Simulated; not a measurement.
Results at the PBE0-D4/def2-TZVP geometry: LUMO energy (B3LYP/def2-TZVPP) 0.40 eV; size of the dipole moment (ωB97M-V/def2-TZVPP) 1.99 D; HOMO–LUMO gap (B3LYP/def2-TZVPP) 7.85 eV.

Each molecule was computed in one conformer, which needn't be the lowest.

(1) Which molecule gave them?
A. `C=C1OC1(C)C`
B. `Cl[CH]1[Zn][GeH2]1`
C. `BB(C)[SiH2]F`
D. `C#CCCCO`

Answers

(1) D. The others give `C=C1OC1(C)C`: 0.66, 2.10, 7.25; `Cl[CH]1[Zn][GeH2]1`: -3.36, 3.18, 2.48; `BB(C)[SiH2]F`: -1.97, 2.29, 5.38.

B3LYP here is the variant with VWN-RPA as its local correlation; programs differ in this.

Wall-clock times of runs on species here: PBE0-D4/def2-TZVP vibrational analysis (2 runs), 1.8 to 4.7 min each. They ran on 4 threads of Arm Neoverse V1 (where recorded). Some shared hosts; development build.
